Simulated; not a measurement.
The nobelium ion No+, configuration [Rn] 5f14 6d0.5 7s0.5 (fractional occupations, a model configuration).

All-electron calculation, scalar-relativistic Kohn-Sham, PBE, spin-unpolarised, spherical densities, point nucleus. Program: a radial shooting solver on a logarithmic mesh with Libxc functionals.

Energy parts (hartree):
| part | energy |
|---|---|
| total | -36592.1699 |
| kinetic | 45546.2472 |
| electron-nucleus | -94954.8204 |
| Hartree | 13388.5187 |
| exchange-correlation | -572.1154 |

Orbitals (lengths in bohr, moments of r in powers of bohr):
orbital  occ.  eigenvalue (hartree)      <r>
1s          2             -5530.111  0.01157
2s          2             -1077.545  0.04856
2p          6             -854.7836  0.04692
3s          2             -280.7079   0.1258
3p          6             -220.3818   0.1329
3d         10             -176.8892   0.1216
4s          2             -75.69158   0.2698
4p          6             -56.11455   0.2959
4d         10             -39.53685   0.3057
4f         14             -22.98858   0.2945
5s          2             -17.65683   0.5447
5p          6             -11.35433   0.6212
5d         10              -5.62763   0.7161
5f         14              -0.45609    1.055
6s          2              -2.59649    1.204
6p          6              -1.18560    1.562
6d        0.5              -0.21227    3.129
7s        0.5              -0.35374    3.432

The highest occupied level is 6d at -5.776 eV. Summed over all electrons, <r^2> = 64.53 bohr^2, which gives a Langevin (diamagnetic) susceptibility term of -51.1 x 10^-6 cm^3/mol. The density falls to 0.001 e/bohr^3 at r = 4.19 bohr.

Timing: the calculation behind this took 0.3 s (wall time) on one thread (processor not recorded).
